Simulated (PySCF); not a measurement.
Telling isomers of C8H6O apart by NMR

[PySCF 2.14: NMR shieldings at PBE0/pcSseg-1/GIAO; GFN2-xTB geometry; relativity neglected; one computed conformer; equivalent nuclei averaged; isolated molecule]

Shifts are taken against calculated references (same method and geometry level): TMS for 1H, 13C. Where no couplings were computed, multiplicities follow the n + 1 count of equivalent neighbours, and m marks all less simple cases (inequivalent or close neighbours, rings, F or P nearby). Shifts are as computed. Against solution values, carbons near 30 ppm lie about +3 ppm off and those near 130 ppm about +5 ppm. Of 1211 compounds with measured shifts, 218 miss one by over three times the rms of a fit or turn the order of signals round; such compounds aren't used in these exercises.

(1) Tabulate the signals of `C#CC(=C)c1ccoc1`, `c1ccc2occc2c1` and their relative energies.

(2) What is the quickest way to tell C#CC(=C)c1ccoc1 from c1ccc2occc2c1?

## Answers

(1) 
```tsv
SMILES	carbon types	δC	δH	E rel. (kcal/mol)
C#CC(=C)c1ccoc1	3×C 4×CH 1×CH2	148.7, 148.5, 132.0, 127.6, 127.6, 113.5, 87.1, 86.6	7.88 (m, 1H), 7.46 (m, 1H), 6.89 (m, 1H), 6.18 (br s, 1H), 6.01 (br s, 1H), 2.65 (s, 1H)	70.6
c1ccc2occc2c1	2×C 6×CH	160.8, 150.7, 134.1, 128.6, 127.9, 126.2, 116.7, 113.2	8.02 (d, 1H), 7.76 (m, 1H), 7.75 (m, 1H), 7.63 (m, 1H), 7.59 (m, 1H), 7.05 (m, 1H)	0.0
```

Energies are electronic energies at PBE0/pcSseg-1 on these geometries, without zero-point or thermal terms, each for the one conformer computed, which needn't be the lowest.

(2) Both give the same number of carbon signals, but DEPT or the intensities differ. The first has a terminal =CH2 carbon at 127.6 ppm, the second a ring-fusion aromatic carbon (C) at 160.8 ppm. Their most deshielded carbons lie at 148.7 and 160.8 ppm.

Run times: of two timed runs behind this (PBE0/pcSseg-1 NMR shielding; inputs of 15 atoms), the shorter took 19 s of wall time and the longer 28 s, on one thread (processor not recorded).
